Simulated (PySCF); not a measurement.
**Correlation energy of Rn (radon, neutral)**

[Rn], closed-shell 1S. Calculation: PySCF 2.14, in aug-cc-pVTZ-PP with one added diffuse shell each of d, f type with ECP60MDF (6s5p5d3f, 67 functions); scalar relativity through the core potential. Frozen: 5s2 5p6 5d10; 8 electrons correlated.

| level | correlation energy (mhartree) |
| --- | --- |
| CCSD | -143.30 |
| (T) | -4.69 |
| CCSD(T) | -147.99 |

Diagnostics: T1 = 0.0046, D1 = 0.0085, largest double amplitude 0.022.

Cost of the coupled-cluster step: of the order of 1.3 core-seconds, for 8 correlated electrons.

Iterations:

```
CC2 = 0
CCSD nocc = 4, nmo = 58
frozen orbitals [0, 1, 2, 3, 4, 5, 6, 7, 8]
max_cycle = 100
direct = 0
conv_tol = 1e-08
conv_tol_normt = 1e-06
diis_space = 8
diis_start_cycle = 0
Init t2, MP2 energy = -287.673080193626  E_corr(MP2) -0.130298261538081
Init E_corr(CCSD) = -0.130298261542329
cycle = 1  E_corr(CCSD) = -0.140515478084095  dE = -0.0102172165  norm(t1,t2) = 0.0232145
cycle = 2  E_corr(CCSD) = -0.14269149623039  dE = -0.00217601815  norm(t1,t2) = 0.0062124
cycle = 3  E_corr(CCSD) = -0.14327944681653  dE = -0.000587950586  norm(t1,t2) = 0.00207606
cycle = 4  E_corr(CCSD) = -0.143316616132332  dE = -3.71693158e-05  norm(t1,t2) = 0.000380445
cycle = 5  E_corr(CCSD) = -0.143299883790873  dE = 1.67323415e-05  norm(t1,t2) = 0.000109136
cycle = 6  E_corr(CCSD) = -0.143299507740878  dE = 3.76049996e-07  norm(t1,t2) = 1.45943e-05
cycle = 7  E_corr(CCSD) = -0.143299931378612  dE = -4.23637734e-07  norm(t1,t2) = 3.43e-06
cycle = 8  E_corr(CCSD) = -0.143299924399006  dE = 6.97960584e-09  norm(t1,t2) = 5.79417e-07
CCSD converged
E(CCSD) = -287.6860818564871  E_corr = -0.1432999243990063
CCSD(T) correction = -0.00469069097562788
```
